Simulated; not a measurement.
# Energy profile

The step: CH₅BrSi ([CH3][SiH2][Br]) + HF → CH₅FSi ([CH3][SiH2][F]) + HBr; bonds formed: Si1–F7, Br2–H6; bonds broken: Si1–Br2, H6–F7 (atoms numbered as in the saddle structure below).

| atom | x (Å) | y (Å) | z (Å) |
| --- | --- | --- | --- |
| Si1 | -0.3682 | -0.6326 | 0.1780 |
| Br2 | 1.9082 | -1.0606 | -1.0732 |
| H3 | -0.8651 | -1.7177 | -0.6967 |
| H4 | -1.1333 | -0.8232 | 1.4390 |
| C5 | -0.5844 | 1.1023 | -0.4295 |
| H6 | 1.8287 | -0.7060 | 0.7347 |
| F7 | 1.1275 | -0.5403 | 1.4664 |
| H8 | -1.6357 | 1.3833 | -0.3137 |
| H9 | 0.0146 | 1.7921 | 0.1688 |
| H10 | -0.2924 | 1.2027 | -1.4738 |

Electronic energies by CCSD(T) at an estimated basis limit (MP2 extrapolated from triple and quadruple zeta, plus CCSD(T) − MP2 in triple zeta), on PBE0-D4/def2-TZVP structures; CH6BrFSi, singlet; no counterpoise correction. Computed with an electronic-structure code (basis: def2-TZVPP and def2-QZVPP); correlated methods freeze the cores. Filled d shells of the heavier atoms are correlated. The def2 sets are not built for correlating such inner shells, so the correlated values are less sure here. Extrapolation: Hartree–Fock as exp(−7.88 √X), correlation as X^−2.97.

Q: Give the profile in eV, counted from the separated reactants. (An estimate is asked for; the value comes from the calculation.)

A: Computed:
```
                                                                                                            point      eV
separated: CH5BrSi (linked as [CH3][SiH2][Br]; Si1, Br2, H3, H4, C5, H8, H9, H10; singlet) + HF (H6, F7; singlet)   0.000
                                                                                                  start structure  -0.193
                                                                                                           saddle   1.132
                                                                                                    end structure  -0.499
 separated: CH5FSi (linked as [CH3][SiH2][F]; Si1, H3, H4, C5, F7, H8, H9, H10; singlet) + HBr (Br2, H6; singlet)  -0.356
```

The T1 diagnostic stays at or below 0.011.

For scale, one of the runs: CCSD(T)/def2-TZVPP, 236 basis functions, launched by `dft run in.yaml --threads 8 --pin off --events-out ev --progress --plain --max-ram 19148MiB`. Time: 82 s of wall clock on 8 CPU threads of an Arm Neoverse V2; the host was shared. Peak host memory: 4.4 GiB.
